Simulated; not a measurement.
Program: an electronic-structure code. Geometries: PBE0-D4/def2-TZVP. ΔE: electronic, gas phase. CCSD(T)/CBS adds triple-zeta CCSD(T) − MP2 to the extrapolated MP2 energy (def2 sets, frozen cores). This one scheme is used for every species. DFT in def2-TZVPP. Each species was taken in one conformer, which may not be the lowest.

Reaction (ligand exchange at the Si–O bond): `CO[SiH](C)Cl` + NH₃ → `C[SiH](N)Cl` + CH₃OH

(1) Is it downhill or uphill in electronic energy at CCSD(T)/CBS, and by how much? (An estimate is asked.)

(2) What do these levels give: BLYP-D4, r2SCAN-D4, PBE0-D4, ωB97M-V, BLYP, BHLYP, RPA@PBE/def2-TZVPP, MP2/def2-TZVPP, CCSD(T)/def2-TZVPP, HF/def2-QZVPP, SCS-MP2/def2-QZVPP, MP2/CBS(def2)? (Best estimate.)

Largest T1 diagnostic among the species: 0.010.

Answers

(1) The calculation gave: Uphill: ΔE = +0.47 eV.

(2) The calculation gave: BLYP-D4 0.48, r2SCAN-D4 0.47, PBE0-D4 0.42, ωB97M-V 0.46, BLYP 0.43, BHLYP 0.46, RPA@PBE/def2-TZVPP 0.48, MP2/def2-TZVPP 0.48, CCSD(T)/def2-TZVPP 0.48, HF/def2-QZVPP 0.48, SCS-MP2/def2-QZVPP 0.48, MP2/CBS(def2) 0.47 eV.

The D4 term adds +0.04 eV with B3LYP and +0.03 eV with PBE0; it sums over pairs of atoms, weighted by their polarisabilities, and B3LYP, whose exchange is more repulsive, gets the larger term. Leaving LDA and LC-ωPBE aside and taking each functional with its dispersion term where it has one, the values, not all of them listed here, spread over 0.08 eV, from HSE06-D4 to B97M-V.

B3LYP here is the variant with VWN-RPA as its local correlation; programs differ in this.

Wall-clock times of runs on species here (4 to 12 atoms): LC-wPBE/def2-TZVPP single point, 0.75 s on 2 threads; PBE0-D4/def2-TZVP vibrational analysis (4 runs), 7.5 to 95 s each on 2 to 4 threads, plus one NVIDIA H100 GPU for one of the runs. The processor was AMD EPYC 7R13 (where recorded). Some hosts and some GPUs were shared with other jobs. The program was a development build.
